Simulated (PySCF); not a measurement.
Series N+XY, Y = methyl, computed as singlets and as triplets. All species are isolated molecules in the gas phase. One relaxed conformer stands for each flexible species; it need not be the lowest. Strings in code marks are SMILES.

B3LYP has the VWN-RPA correlation part, as in Gaussian. 

A: X = ethynyl, multiplicity 3 (`C#C[N+]C` (lower triplet))
B: X = cyano, multiplicity 3 (`C([N+]C)#N` (lower triplet))
C: X = vinyl, multiplicity 3 (`C=C[N+]C` (triplet; the order of the spin states depends on the level; C–C–N–C torsion 180°))
D: X = methyl, multiplicity 3 (`C[N+]C` (triplet; the order of the spin states depends on the level))

Problem. Order them by highest occupied spin orbital (lowest first) at the level B3LYP-D3(BJ)/def2-TZVP run with PySCF.

Solution. B (-15.79 eV), D (-14.61 eV), A (-13.81 eV), C (-12.90 eV)
